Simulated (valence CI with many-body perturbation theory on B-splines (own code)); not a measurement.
**The 31-electron sequence from Ga to Og87+**

Calculated by relativistic CI+MBPT: three valence electrons over a frozen Dirac-Fock core [Ar] 3d10, a basis of 11 s, 11 p, 9 d, 7 f, 5 g, 2 h, 1 i functions for each j, with the one-electron correlation potential Σ1, the two-electron term Σ2, the three-electron term Σ3, Breit, model QED; selected CI, second order for the rest (own B-spline code, finite nucleus). Basis and details of the method differ along the sequence, and some ions are missing.

Excitation energies in eV above the lowest level of each ion. Labels name the leading LS component, so a column can jump where levels mix; a blank means that no level of the computed list carries the label, and where several do, the lowest of them is shown. The ionisation energies from NIST are mostly theoretical or semi-empirical. By estimate, excited configurations hold to about 0.1 % in light ions and 0.5 % in heavy ones, terms of the ground configuration to 0.5 to 2 %, and small fine-structure intervals to 10 cm⁻¹ or more; near the neutral end and where shells cross, configurations can be misplaced by 0.1 to 0.6 eV.

| Ion | Lowest level | IE (eV) | IE, NIST (eV) | 4s 4p2 4P_1/2 | 4s 4p2 4P_3/2 | 4s 4p2 2D_5/2 | 4s 4p2 2D_3/2 | 4s 4p2 2P_1/2 | 4s2 4d 2D_3/2 | 4p3 2P°_3/2 |
| --- | --- | --- | --- | --- | --- | --- | --- | --- | --- | --- |
| Ga | 4s2 4p 2P°_1/2 | 5.9779 | 5.9993 | 4.649 | 4.694 |  |  |  | 4.287 |  |
| Kr5+ | 4s2 4p 2P°_1/2 | 78.422 | 78.49 ± 0.2 | 13.35 | 13.77 | 17.68 | 17.55 | 22.36 | 27.54 | 37.84 |
| Mo11+ | 4s2 4p 2P°_1/2 | 230.94 | 230.28 ± 0.06 | 24.50 | 26.21 | 33.37 | 32.53 | 36.85 | 52.59 | 69.41 |
| Ag16+ | 4s2 4p 2P°_1/2 | 409.3 | 408.43 ± 0.16 | 34.51 | 38.69 | 49.85 | 47.13 | 51.48 | 74.45 | 101.0 |
| Te21+ | 4s2 4p 2P°_1/2 | 634.28 | 633 ± 4 | 45.08 | 53.90 | 71.31 | 64.52 | 68.55 | 98.56 | 113.1 |
| La26+ | 4s2 4p 2P°_1/2 | 906.69 | 906 ± 4 | 56.10 | 72.76 | 99.70 | 85.58 | 89.18 | 126.2 | 144.4 |
| Sm31+ | 4s2 4p 2P°_1/2 | 1227.8 | 1226 ± 4 | 67.52 | 96.43 | 102.4 | 111.4 | 114.6 | 160.1 | 180.9 |
| Ho36+ | 4s2 4p 2P°_1/2 | 1599.2 | 1598 ± 5 | 79.36 | 126.3 | 133.3 | 143.5 | 146.3 | 192.2 | 224.0 |
| Hf41+ | 4s2 4p 2P°_1/2 | 2022.9 | 2022 ± 4 | 91.68 | 164.1 | 172.0 | 183.4 | 186.0 | 238.1 | 275.7 |
| Ir46+ | 4s2 4p 2P°_1/2 | 2501.5 | 2500 ± 4 | 104.6 | 211.8 | 220.8 | 233.3 | 235.8 | 293.1 | 338.0 |
| Pb51+ | 4s2 4p 2P°_1/2 | 3038 | 3036 ± 4 | 118.1 | 272.1 | 282.1 | 295.8 | 298.2 | 360.2 | 413.6 |
| Ra57+ | 4s2 4p 2P°_1/2 | 3763.7 | 3762 ± 6 | 135.3 | 365.6 | 376.8 | 391.9 | 394.3 | 461.3 | 526.5 |
| Bk66+ | 4s2 4p 2P°_1/2 | 5037.5 | 5040 ± 40 | 163.3 | 564.7 | 577.7 | 594.6 | 597.3 | 670.5 | 756.9 |
| No71+ | 4s2 4p 2P°_1/2 | 5853.9 | 5850 ± 60 | 179.7 | 716.4 | 730.6 | 748.4 | 751.2 | 827.7 | 927.0 |
| Bh76+ | 4s2 4p 2P°_1/2 | 6759.6 | 6760 ± 110 | 196.0 | 907.6 | 922.8 | 941.5 | 944.5 | 1025 | 1136 |
| Cn81+ | 4s2 4p 2P°_1/2 | 7767.5 |  | 210.7 | 1149 | 1165 | 1184 | 1188 | 1273 | 1394 |
| Og87+ | 4s2 4p 2P°_1/2 | 9137.3 |  | 222.4 | 1524 | 1541 | 1562 | 1565 | 1664 | 1784 |

Problem. Does the computed ground configuration or its J change in this range?

Solution. No, it stays 4s2 4p with J = 1/2; its leading component is 95 % 2P° at the start and 100 % 2P° at the end, where the leading jj configuration holds 100 %.

Shares of the ionisation energy in eV, for some of the ions:

```csv
Ion,Σ1,Σ2,Σ3,Breit,QED
Ga,0.289,-0.159,-0.000508,-0.00336,0.00198
Mo11+,1.14,-0.210,-0.0218,-0.145,0.0127
Te21+,1.46,-0.184,-0.0345,-0.509,0.0254
Sm31+,1.68,-0.138,-0.0430,-1.22,0.0302
Hf41+,1.87,-0.0757,-0.0493,-2.42,0.00298
Pb51+,2.05,0.00735,-0.0545,-4.30,-0.101
Bk66+,2.36,0.187,-0.0614,-9.07,-0.577
Bh76+,2.63,0.371,-0.0655,-14.3,-1.29
Og87+,3.03,0.690,-0.0683,-23.2,-2.57
```

Time and hardware: 17 timed runs behind this took 86 s to 3.2 min of wall time each (median 1.8 min), on one thread of various AMD EPYC, Arm Neoverse and Intel Xeon processors. The hosts were shared, so the times are rough.
